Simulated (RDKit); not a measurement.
RDKit input (UFF):

```python
from rdkit import Chem
from rdkit.Chem import AllChem, rdDetermineBonds

mol = Chem.MolFromXYZFile('mol.xyz')
rdDetermineBonds.DetermineBonds(mol, charge=-1)
print('SMILES', Chem.MolToSmiles(Chem.RemoveHs(mol)))
ff = AllChem.UFFGetMoleculeForceField(mol)
e0 = ff.CalcEnergy()
flag = ff.Minimize(maxIts=5000, forceTol=1e-5)
print(f'energy {e0:.4f} -> {ff.CalcEnergy():.4f} kcal/mol, converged: {flag == 0}')
print(Chem.MolToXYZBlock(mol))
```
mol.xyz:
```
3

Br    -0.00000000    -0.00000000    -1.72518900
H      0.00000000     0.00000000     0.00000000
Br     0.00000000     0.00000000     1.72518900
```

Output:

```
SMILES Br.[Br-]
energy 6.4162 -> 0.0000 kcal/mol, converged: True
3

Br     0.000000    0.000000   -1.627073
H      0.000000    0.000000   -0.098116
Br     0.000000    0.000000    1.725189
```

The dipole moment of an ion depends on the origin.

The geometry given is a B3LYP-D3(BJ)/def2-TZVP minimum.
